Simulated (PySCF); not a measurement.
# From a computed spectrum to the compound

A species of 5 atoms with charge 1 has these harmonic modes (PBE0, small Gaussian bases with core potentials, PySCF 2.14.0):

| cm⁻¹ | km/mol | symmetry |
| --- | --- | --- |
| 56 | 6.8 | a1 |
| 130 | 0.0 | a2 |
| 132 | 1.1 | b2 |
| 133 | 9.0 | b1 |
| 186 | 6.9 | a1 |
| 458 | 214.1 | b2 |
| 460 | 53.1 | a1 |
| 2054 | 1227.1 | b2 |
| 2083 | 377.2 | a1 |

(1) Which species is it, and in which structure?

Answers

(1) [Pr(NC)2]+ (singlet in the valence; each metal's 4f electrons, 2 of them, lie in its core potential, out of spins and levels):
```xyz
5

Pr    0.0000    0.0000   -0.4248
N     1.8021    0.0000    0.8214
C     2.7634    0.0000    1.5356
N    -1.8021    0.0000    0.8214
C    -2.7634    0.0000    1.5356
```
Ideal gas at 298.15 K and 1 bar: S = 365.3 J/(mol K), Cp = 84.7 J/(mol K), H − H(0 K) = 20.3 kJ/mol (rigid rotor, harmonic modes, spin degeneracy alone, that of the 4f electrons in the core included; the modes under 60 cm⁻¹ make these uncertain). An lcecp potential fixes the number of 4f electrons, so in runs with it no electron can move into or out of that shell.
 This is one of several that fit.

Time and hardware: the PySCF run behind this (5 atoms in its input) took 25 s of wall time on 2 threads of Arm Neoverse V2. The host was shared with other jobs.
